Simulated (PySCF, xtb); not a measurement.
B(Cl)2(Et) (C₂H₅BCl₂), SMILES CCB(Cl)Cl.

GFN2-xTB in xtb at its own geometry gives an orbital gap of 4.37 eV and a dipole moment of 1.85 D.

Coordinates come from a PBE0-D3(BJ)/def2-SVP optimisation. One conformer was computed; it need not be the lowest.

**Question.** What does PBE/def2-TZVP run with PySCF give? (An estimate is asked for; the answer gives what the named calculation found.)

**Answer.** gap 5.32 eV (levels -7.47 and -2.15 eV), dipole 1.41 D.
